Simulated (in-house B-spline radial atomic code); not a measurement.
A run on Eu- that did not converge. Method: scalar-relativistic (X2C) wB97X, spin-polarised, spherical fractional occupations, Fermi nucleus of rms radius 5.1115 fm; computed with a B-spline radial code for spherical atoms.

Command:
```bash
python run_scf.py task.json out
```
Settings (nuclear radius in fm, mass in u):
```
Z                63
configuration    [Xe] 4f8 6s2
hamiltonian      x2c
method           wb97x
spin_polarised   True
nucleus          fermi
rms_radius       5.1115
atomic_mass      152.92124
speed_of_light   137.035999084
```

First and last ten iterations of the last attempt (damped for 15 steps, keeping 80 % of the old Fock matrix, then DIIS):
```
 iter        energy (Eh)    residual
    1      -10815.210178    6.30e-01
    2      -10811.713865    1.05e+00
    3      -10827.616516    6.69e-01
    4      -10836.045182    3.99e-01
    5      -10840.247179    2.58e-01
    6      -10842.207183    1.65e-01
    7      -10843.069578    1.01e-01
    8      -10844.050899    5.76e-02
    9      -10844.097139    3.56e-02
   10      -10844.117416    2.33e-02
  111      -10844.148409    1.31e-03
  112      -10844.148386    1.72e-03
  113      -10844.148448    7.06e-04
  114      -10844.148335    1.56e-03
  115      -10844.148167    1.94e-03
  116      -10844.148193    1.30e-03
  117      -10844.148014    1.55e-03
  118      -10844.147949    1.48e-03
  119      -10844.147985    1.57e-03
  120      -10844.147952    1.23e-03
 not converged after 120 iterations
```

The smallest residual met was 6.7e-04; the threshold is about 6e-07. No energy from this run should be used.Radii and densities under X2C are those of the two-component orbitals, without the picture-change correction, which makes inner s shells of heavy atoms about 5 % too small.

Timing: the calculation behind this lasted 25 s of wall time on one thread (processor not recorded).
